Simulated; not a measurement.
Program: an electronic-structure code.

Input:

```yaml
crystal:
  lattice:
    - [4.58, 0.0, 0.0]
    - [3.435, 5.949595, 0.0]
    - [0.0, 0.0, 18.58843]
  atoms:
    - { symbol: Be, position: [0.0, 0.0, 0.0537969] }
    - { symbol: Be, position: [0.5, 0.0, 0.0537969] }
    - { symbol: Be, position: [0.0, 0.3333333, 0.0537969] }
    - { symbol: Be, position: [0.5, 0.3333333, 0.0537969] }
    - { symbol: Be, position: [0.0, 0.6666667, 0.0537969] }
    - { symbol: Be, position: [0.5, 0.6666667, 0.0537969] }
    - { symbol: Be, position: [-0.1666667, 0.2222222, 0.1503201] }
    - { symbol: Be, position: [0.3333333, 0.2222222, 0.1503201] }
    - { symbol: Be, position: [-0.1666667, 0.5555556, 0.1503201] }
    - { symbol: Be, position: [0.3333333, 0.5555556, 0.1503201] }
    - { symbol: Be, position: [-0.1666667, 0.8888889, 0.1503201] }
    - { symbol: Be, position: [0.3333333, 0.8888889, 0.1503201] }
    - { symbol: Be, position: [0.0, 0.0, 0.2468433] }
    - { symbol: Be, position: [0.5, 0.0, 0.2468433] }
    - { symbol: Be, position: [0.0, 0.3333333, 0.2468433] }
    - { symbol: Be, position: [0.5, 0.3333333, 0.2468433] }
    - { symbol: Be, position: [0.0, 0.6666667, 0.2468433] }
    - { symbol: Be, position: [0.5, 0.6666667, 0.2468433] }
    - { symbol: S, position: [0.7762282, 0.4951582, 0.4717311] }
    - { symbol: H, position: [0.6085685, 0.3845279, 0.4824905] }
    - { symbol: H, position: [1.0763712, 0.3110321, 0.4824905] }
basis:
  ecutwfc: 420.0
kpoints:
  mp_grid: { grid: [3, 2, 1] }
hamiltonian:
  xc: pbe
  dispersion: d3bj
scf:
  occupations: { method: fermi_dirac, width: 0.1 }
  lower_state_search: "off"
  max_iter: 77
md:
  timestep: 0.5
  n_steps: 25
  ensemble: langevin
  initial_velocities: zero
  seed: 661109
  initial_site_velocities:
    - { site: 18, velocity: [0.009674, 0.0, -0.011529] }
    - { site: 19, velocity: [0.009674, 0.0, -0.011529] }
    - { site: 20, velocity: [0.009674, 0.0, -0.011529] }
  constraints: [{ sites: [0, 1, 2, 3, 4, 5] }]
```

Command:

```bash
$ dft run input.yaml --threads 1 --pin off --max-ram 3072MiB --backend cpu --events-out ev --progress --plain --runs-dir out
```

What happens when this is run?

The input was rejected before any iteration.

```
Error: YAML parse error: error: line 42 column 13: unknown variant `langevin`, expected one of nve, nve_milne, nvt_langevin, nvt_nose_hoover, npt_langevin
  --> <input>:42:13
   |
40 |   timestep: 0.5
41 |   n_steps: 25
42 |   ensemble: langevin
   |             ^ unknown variant `langevin`, expected one of nve, nve_milne, nvt_langevin, nvt_nose_hoover, npt_langevin
43 |   initial_velocities: zero
44 |   seed: 661109
```

The PBE-D3(BJ) dynamics run behind this (21 atoms in its input) lasted 0.02 s of wall time on one thread of Arm Neoverse V1. The host was shared with other jobs. The program was a development build.
